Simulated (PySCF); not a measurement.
Ranking problems on computed properties.

Species are written as SMILES; each is one conformer at its optimised geometry, gas phase, non-relativistic unless stated; the electronic structure was computed with PySCF and density fitting.

The conformers computed, where there is a choice (atom-mapped SMILES and torsion angles):
- `[CH2:1]=[CH:2]/[CH:3]=[P:4]/[N:5]([SiH3:6])[SiH3:7]`: C1–C2–C3–P4 -179°, C3–P4–N5–Si6 26°
- `[CH3:1][CH:2]([CH3:3])[CH:4]=[C:5]=[CH:6][C:7]#[N:8]`: C1–C2–C4–C5 -117°
- `[CH:1]#[C:2][CH2:3][S:4][SiH2:5][S:6][CH3:7]`: C2–C3–S4–Si5 -61°, C3–S4–Si5–S6 -39°, S4–Si5–S6–C7 -178°
- `[CH3:1][CH2:2][c:3]1[cH:4][cH:5][cH:6][n:7][cH:8]1`: C1–C2–C3–C4 -89°
- `[CH3:1][C:2](=[O:3])/[P:4]=[C:5](\[CH3:6])[F:7]`: C1–C2–P4–C5 -176°
- `[CH2:1]=[CH:2]/[C:3]([CH3:4])=[N:5]\[CH2:6][SiH3:7]`: C1–C2–C3–C4 7°, C3–N5–C6–Si7 88°
- `[CH3:1][O:2][CH2:3][C@H:4]([CH3:5])[CH2:6][F:7]`: C1–O2–C3–C4 -179°, O2–C3–C4–C5 -177°, C3–C4–C6–F7 -173°
- `[CH2:1]=[C:2]1[CH2:3][CH2:4][C@H:5]1[NH:6][SiH3:7]`: C4–C5–N6–Si7 -157°
- `[CH3:1][C:2]([CH3:3])([SiH3:4])[CH2:5][C:6]#[N:7]`: C1–C2–C5–C6 -178°
- `[CH3:1][CH:2]([CH3:3])[C@@:4]([CH3:5])([F:6])[S:7](=[O:8])(=[O:9])[Cl:10]`: C1–C2–C4–C5 -66°, C2–C4–S7–O8 87°

The conformers of `C=C[C@@H]1CC[SiH2]N1` and `C=CN1CCC[SiH2]1` aren't listed.

Question: Rank by static isotropic polarisability, lowest first (B3LYP/def2-SVPD at GFN2-xTB geometries).
A. `C=C1CC[C@H]1N[SiH3]`
B. `C=C/C=P/N([SiH3])[SiH3]`
C. `CC(C=C=CC#N)C`
D. `COC[C@H](C)CF`
E. `C#CCS[SiH2]SC`
F. `C=C/C(C)=N\C[SiH3]`
G. `CCc1cccnc1`
H. `CC(=O)/P=C(\C)F`

Answer: D (69.3 au), H (81.7 au), G (86.8 au), A (92.8 au), C (94.8 au), F (102.4 au), E (114.7 au), B (135.6 au).

Question: Rank by lowest triplet excitation (Tamm–Dancoff), highest first (TDA B3LYP/def2-SVPD at GFN2-xTB geometries).
A. `COC[C@@H](CF)C`
B. `C=C[C@@H]1CC[SiH2]N1`
C. `C=C1CC[C@H]1N[SiH3]`
D. `C=C/C(C)=N\C[SiH3]`
E. `CC(C)([SiH3])CC#N`

Answer: A (6.66 eV), E (6.47 eV), B (4.51 eV), C (4.24 eV), D (3.25 eV).

By how much do the two ends of that ranking differ?

By 3.41 eV, between `COC[C@H](C)CF` and `C=C/C(C)=N\C[SiH3]`.

Question: Rank by electronic spatial extent ⟨r²⟩ about the centre of nuclear charge, highest first (B3LYP/def2-SVPD at GFN2-xTB geometries).
A. `COC[C@H](C)CF`
B. `C=C1[C@H](N[SiH3])CC1`
C. `CC(=O)/P=C(\C)F`
D. `C=C/C(C)=N\C[SiH3]`

Answer: D (1230 bohr²), B (1137 bohr²), A (1062 bohr²), C (1016 bohr²).

Give the two extremes of that set in Å².

`CC(=O)/P=C(\C)F`: 284 Å²; `C=C/C(C)=N\C[SiH3]`: 344 Å².

Question: Rank by lowest singlet excitation, lowest first (TDDFT B3LYP/def2-SVPD at GFN2-xTB geometries).
A. `CC(C)C=C=CC#N`
B. `C=C/C(C)=N\C[SiH3]`
C. `COC[C@H](C)CF`
D. `CCC1=CC=CN=C1`
E. `CC(C)([SiH3])CC#N`
F. `C=C/C=P/N([SiH3])[SiH3]`
G. `N1[C@@H](CC[SiH2]1)C=C`
H. `CC(=O)/P=C(\C)F`

Answer: H (3.00 eV), B (3.90 eV), F (4.00 eV), D (4.75 eV), A (5.14 eV), G (5.46 eV), C (6.81 eV), E (7.24 eV).

By how much do the two ends of that ranking differ?

By 4.24 eV, between `CC(C)([SiH3])CC#N` and `CC(=O)/P=C(\C)F`.

Question: Rank by smallest rotational constant, highest first (GFN2-xTB).
A. `C=C/C=P/N([SiH3])[SiH3]`
B. `c1c(cncc1)CC`
C. `CC(C)C=C=CC#N`
D. `C=C/C(C)=N\C[SiH3]`
E. `CC(C)[C@@](C)(F)S(=O)(=O)Cl`
F. `N#CCC([SiH3])(C)C`

Answer: F (1.366 GHz), B (1.265 GHz), D (1.027 GHz), C (0.774 GHz), E (0.700 GHz), A (0.620 GHz).

By how much do the two ends of that ranking differ?

By 0.746 GHz, between `CC(C)([SiH3])CC#N` and `C=C/C=P/N([SiH3])[SiH3]`.

Question: Rank by HOMO–LUMO gap, highest first (B3LYP/def2-SVPD at GFN2-xTB geometries).
A. `C=CN1CCC[SiH2]1`
B. `C=C/C=P/N([SiH3])[SiH3]`
C. `C=C/C(C)=N\C[SiH3]`
D. `COC[C@H](C)CF`

Answer: D (7.81 eV), A (5.74 eV), C (5.11 eV), B (4.00 eV).

By how much do the two ends of that ranking differ?

By 3.81 eV, between `COC[C@H](C)CF` and `C=C/C=P/N([SiH3])[SiH3]`.

Run times: 12 timed runs behind this (inputs of 13 to 20 atoms) took 42 s to 2.7 min of wall time each (median 88 s), on one thread of various Arm Neoverse and Intel Xeon processors (where recorded). Some hosts were shared with other jobs, which can slow a run.
